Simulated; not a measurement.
Computed with an electronic-structure code on PBE0-D4/def2-TZVP structures; ΔE is electronic, products minus reactants. CBS: MP2 limit from def2 TZ/QZ plus the TZ coupled-cluster correction, frozen cores. This one scheme is used for every species. Functionals use def2-TZVPP. HSE06 is defined as in plane-wave codes. def2 core potentials past Kr. For Sn outer-core shells are correlated without core-valence functions, which leaves a few kJ/mol of doubt a bond. One conformer a species, not always the lowest.

Consider the formal exchange of groups at the Si–C bond: `CC[Si](Cl)(Cl)Cl` + `[Cl][SnH3]` → `[Cl][SnH2][Si](Cl)(Cl)Cl` + `CC`.

| level | ΔE (kcal/mol) | difference from CCSD(T)/CBS |
| --- | --- | --- |
| PBE-D4 | -5.1 | -1.9 |
| PBE0-D4 | -3.8 | -0.6 |
| CAM-B3LYP-D4 | -2.0 | 1.2 |
| r2SCAN0 | -2.2 | 1.0 |
| HSE06 | -3.8 | -0.6 |
| BHLYP | -2.2 | 1.0 |
| LC-ωPBE | -1.2 | 2.0 |
| RPA@PBE/def2-TZVPP | -1.3 | 1.9 |
| MP2/def2-SVP | -0.3 | 2.9 |
| MP2/def2-TZVPP | -1.6 | 1.6 |
| CCSD(T)/CBS | -3.2 | 0 |

Largest T1 diagnostic among the species: 0.012.

From BLYP to BHLYP (50 % exact exchange), in def2-TZVPP and without D4, ΔE moves by +3.2 kcal/mol. Leaving LDA and LC-ωPBE aside and taking each functional with its dispersion term where it has one, the values, not all of them listed here, spread over 4.5 kcal/mol, from PBE-D4 to B97M-V. LDA lies +2.9 kcal/mol from PBE without D4.

CCSD(T)/CBS has its own doubt, a few kJ/mol and more with outer-core shells, so smaller differences from it don't rank the levels.

Wall times of runs on species here (5 to 11 atoms): PBE-D4/def2-TZVPP single point (4 runs), 0.75 to 9.5 s each on 2 to 4 threads, plus one NVIDIA H100 GPU for one of the runs; PBE0-D4/def2-TZVP relaxation (4 runs), 2.7 to 40 s each on 2 to 4 threads, plus one NVIDIA H100 GPU for one of the runs. The processor was Arm Neoverse V1 (where recorded). Some hosts and some GPUs were shared with other jobs. The program was a development build.
